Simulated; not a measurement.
Geometry optimisation, DFT PBE, scalar-relativistic, plane waves, PAW.

Input:

```yaml
crystal:
  lattice:
    - [7.398, 0.0, 0.0]
    - [-3.699, 6.406856, 0.0]
    - [0.0, 0.0, 11.0]
  atoms:
    - { symbol: C, position: [0.0, 0.0, 0.0909091] }
    - { symbol: C, position: [0.2222222, 0.1111111, 0.0909091] }
    - { symbol: C, position: [0.0, 0.3333333, 0.0909091] }
    - { symbol: C, position: [0.2222222, 0.4444444, 0.0909091] }
    - { symbol: C, position: [0.0, 0.6666667, 0.0909091] }
    - { symbol: C, position: [0.2222222, 0.7777778, 0.0909091] }
    - { symbol: C, position: [0.3333333, 0.0, 0.0909091] }
    - { symbol: C, position: [0.5555556, 0.1111111, 0.0909091] }
    - { symbol: C, position: [0.3333333, 0.3333333, 0.0909091] }
    - { symbol: C, position: [0.5555556, 0.4444444, 0.0909091] }
    - { symbol: C, position: [0.3333333, 0.6666667, 0.0909091] }
    - { symbol: C, position: [0.5555556, 0.7777778, 0.0909091] }
    - { symbol: C, position: [0.6666667, 0.0, 0.0909091] }
    - { symbol: C, position: [0.8888889, 0.1111111, 0.0909091] }
    - { symbol: C, position: [0.6666667, 0.3333333, 0.0909091] }
    - { symbol: C, position: [0.8888889, 0.4444444, 0.0909091] }
    - { symbol: C, position: [0.6666667, 0.6666667, 0.0909091] }
    - { symbol: C, position: [0.8888889, 0.7777778, 0.0909091] }
    - { symbol: Si, position: [0.6839706, 0.6700387, 0.2645455] }
    - { symbol: H, position: [0.7471433, 0.8554745, 0.3469091] }
    - { symbol: H, position: [0.6207979, 0.4846028, 0.3469091] }
basis:
  ecutwfc: 420.0
kpoints:
  mp_grid: { grid: [2, 2, 1] }
hamiltonian:
  xc: pbe
  pseudopotentials: { kind: paw, paw: { folder: soft_1 } }
scf:
  occupations: { method: gaussian, width: 0.05 }
  lower_state_search: "off"
relax:
  f_tol: 0.03
  max_steps: 60
  adjacent_minimum: "off"
output:
  write_density: true
  write_potential: true
  elf: true
  volumetric_format: npy
```

Launched with:

```bash
$ dft run input.yaml --threads 1 --pin off --max-ram 3072MiB --backend cpu --events-out ev --progress --plain --runs-dir out
```

Problem. Where does it end, and by what steps?

Solution. The forces met the threshold. Limits of this set-up: coarse k mesh, slab without dipole correction, no dispersion correction for a molecule that may bind weakly. After 15 steps the energy has fallen by 1.314 eV; H21 moved furthest, 1.29 Å.

| step | energy less start (eV) | largest force component (eV/Å) | accepted |
| --- | --- | --- | --- |
| 0 | 0.0000 | 2.207 | yes |
| 1 | -0.3228 | 1.113 | yes |
| 2 | -0.4790 | 0.506 | yes |
| 3 | -0.6305 | 0.524 | yes |
| 4 | -0.7461 | 0.408 | yes |
| 5 | -0.8351 | 0.280 | yes |
| 6 | -0.8999 | 0.217 | yes |
| 7 | -0.9427 | 0.208 | yes |
| 8 | -1.0002 | 0.442 | yes |
| 9 | -1.0885 | 0.756 | yes |
| 10 | -1.1279 | 1.217 | yes |
| 11 | -1.2705 | 0.390 | yes |
| 12 | -1.3026 | 0.166 | yes |
| 13 | -1.3119 | 0.146 | yes |
| 14 | -1.3142 | 0.031 | yes |
| 15 | -1.3144 | 0.014 | yes |

```xyz
21
Lattice="7.3980 0.0000 0.0000 -3.6990 6.4069 0.0000 0.0000 0.0000 11.0000" Properties=species:S:1:pos:R:3
C -0.076 -0.041 0.988
C 1.164 0.668 0.967
C -1.298 2.090 0.946
C -0.073 2.797 0.967
C -2.533 4.214 0.988
C -1.298 4.933 0.967
C 2.399 -0.047 0.968
C 3.621 0.659 0.953
C 1.162 2.077 0.977
C 2.403 2.783 1.022
C -0.079 4.226 0.977
C 1.153 4.949 1.022
C 4.859 -0.054 0.971
C 6.103 0.663 0.960
C 3.622 2.088 0.971
C 4.866 2.806 0.960
C 2.397 4.224 1.138
C 3.630 4.935 1.066
Si 2.414 4.235 3.525
H 2.724 5.728 3.605
H 3.874 3.792 3.605
```

Run time: 120 s on 1 thread of Arm Neoverse V2 (shared host), peak memory 0.65 GiB.
